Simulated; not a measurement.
Gas-phase electronic energies from the program, PBE0-D4/def2-TZVP geometries. CCSD(T)/CBS is the MP2 limit (def2-TZVPP, def2-QZVPP) plus CCSD(T) − MP2 in def2-TZVPP, frozen cores. This one scheme is used for every species. DFT in def2-TZVPP. B3LYP here is the variant with VWN-RPA as its local correlation; programs differ in this. HSE06 is defined as in plane-wave codes. For Se outer-core shells are correlated without core-valence functions, which leaves a few kJ/mol of doubt a bond. Scalar relativity is left out up to krypton. Each species was taken in one conformer, which may not be the lowest.

Reaction (ligand exchange at the Si–N bond): `N[SiH](F)Cl` + `C[SeH]` → `C[Se][SiH](F)Cl` + NH₃

```
             level  ΔE (kJ/mol)  difference from CCSD(T)/CBS
       LDA (SPW92)         11.1                          3.9
            PBE-D4         -0.7                         -7.9
         revPBE-D4         -2.3                         -9.5
           BLYP-D4          5.9                         -1.3
         r2SCAN-D4          8.0                          0.8
            B97M-V         11.4                          4.2
           PBE0-D4          3.9                         -3.3
          B3LYP-D4          9.7                          2.5
        r2SCANh-D4          8.9                          1.7
        r2SCAN0-D4         10.3                          3.1
          HSE06-D4          3.6                         -3.6
          BHLYP-D4         13.8                          6.6
      CAM-B3LYP-D4         19.0                         11.8
           ωB97X-V         13.3                          6.1
           ωB97M-V         12.9                          5.7
            B2PLYP         15.4                          8.2
          PBE-QIDH         10.1                          2.9
            revPBE          3.5                         -3.7
              BLYP         15.4                          8.2
            r2SCAN          9.3                          2.1
              PBE0          8.7                          1.5
             B3LYP         18.2                         11.0
           r2SCANh         10.4                          3.2
           r2SCAN0         12.0                          4.8
             HSE06          8.4                          1.2
         CAM-B3LYP         24.4                         17.2
           LC-ωPBE         17.5                         10.3
       HF/def2-SVP         31.1                         23.9
      MP2/def2-SVP         15.3                          8.1
     CCSD/def2-SVP         20.2                         13.0
  CCSD(T)/def2-SVP         17.3                         10.1
     HF/def2-TZVPP         29.8                         22.6
    MP2/def2-TZVPP          8.3                          1.1
SCS-MP2/def2-TZVPP         13.4                          6.2
   CCSD/def2-TZVPP         16.5                          9.3
     HF/def2-QZVPP         30.7                         23.5
    MP2/def2-QZVPP          5.4                         -1.8
SCS-MP2/def2-QZVPP         11.1                          3.9
     MP2/CBS(def2)          2.7                         -4.5
    CCSD/CBS(def2)         11.0                          3.8
       CCSD(T)/CBS          7.2                            0
```

Largest T1 diagnostic among the species: 0.010.

In def2-TZVPP, CCSD(T) changes the Hartree–Fock value by −17.1 kJ/mol (the triples alone add −3.8 kJ/mol) and MP2 changes it by −21.6 kJ/mol. The D4 term adds −8.5 kJ/mol with B3LYP and −4.8 kJ/mol with PBE0; it sums over pairs of atoms, weighted by their polarisabilities, and B3LYP, whose exchange is more repulsive, gets the larger term. At CCSD(T), def2-SVP lies +10.1 kJ/mol from the extrapolated value and def2-TZVPP +5.5 kJ/mol.

CCSD(T)/CBS has its own doubt, a few kJ/mol and more with outer-core shells, so smaller differences from it don't rank the levels.

Wall times of runs on species here (4 to 9 atoms): LC-wPBE/def2-TZVPP single point, 0.75 s on 2 threads; PBE-D4/def2-TZVPP single point (4 runs), 1.1 to 4.8 s each on 2 to 4 threads; B3LYP-D4/def2-TZVPP single point (4 runs), 0.83 to 11 s each on 2 to 4 threads; HSE06-D4/def2-TZVPP single point, 8 s on 4 threads; wB97M-V/def2-TZVPP single point (4 runs), 1.9 to 23 s each on 2 to 4 threads; PBE0-D4/def2-TZVP vibrational analysis (4 runs), 7.5 s to 5.1 min each on 2 to 4 threads. The processor was AMD EPYC 7R13 (where recorded). Some hosts were shared with other jobs. The program was a development build.
